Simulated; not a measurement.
The mean radii <r> (bohr) of the occupied orbitals of an atom or ion are listed with their occupations. All-electron calculation, Dirac Kohn-Sham, PBE, spin-unpolarised, spherical densities, finite nucleus; Fermi nuclear charge, rms radius of each element as measured or else 0.836 A^(1/3) + 0.57 fm. Program: a radial shooting solver on a logarithmic mesh with Libxc functionals.

| orbital | occ. | <r> |
|---|---|---|
| 1s1/2 | 2 | 0.009826 |
| 2s1/2 | 2 | 0.04028 |
| 2p1/2 | 2 | 0.03121 |
| 2p3/2 | 4 | 0.04461 |
| 3s1/2 | 2 | 0.1068 |
| 3p1/2 | 2 | 0.09862 |
| 3p3/2 | 4 | 0.1225 |
| 3d3/2 | 4 | 0.1044 |
| 3d5/2 | 6 | 0.1109 |
| 4s1/2 | 2 | 0.2292 |
| 4p1/2 | 2 | 0.2245 |
| 4p3/2 | 4 | 0.2681 |
| 4d3/2 | 4 | 0.2595 |
| 4d5/2 | 6 | 0.2710 |
| 4f5/2 | 6 | 0.2503 |
| 4f7/2 | 8 | 0.2557 |
| 5s1/2 | 2 | 0.4539 |
| 5p1/2 | 2 | 0.4610 |
| 5p3/2 | 4 | 0.5466 |
| 5d3/2 | 4 | 0.5783 |
| 5d5/2 | 6 | 0.6039 |
| 6s1/2 | 2 | 0.9293 |
| 6p1/2 | 2 | 0.9912 |
| 5f5/2 | 6 | 0.7022 |
| 5f7/2 | 8 | 0.7191 |
| 6p3/2 | 4 | 1.220 |
| 6d3/2 | 3.2 | 1.563 |
| 6d5/2 | 4.8 | 1.667 |
| 7s1/2 | 2 | 2.211 |
| 6f5/2 | 0.857143 | 10.27 |
| 6f7/2 | 1.14286 | 10.30 |

Name the element and its charge. Open shells, if any, are shared by 2j + 1.

Answer. Z = 112, copernicium, charge 0: Cn in [Rn] 5f14 6d8 7s2 6f2. The 1s radius gives Z: for a bare nucleus <r> = (2 gamma + 1)/(2Z) with gamma = sqrt(1 - (Z/c)^2), 0.009609 bohr for Z = 112, and screening makes it slightly larger (0.009826 here). The occupations add up to 112, and the charge is Z minus that.

Run time: the calculation behind this took 0.3 s on one thread (processor not recorded).
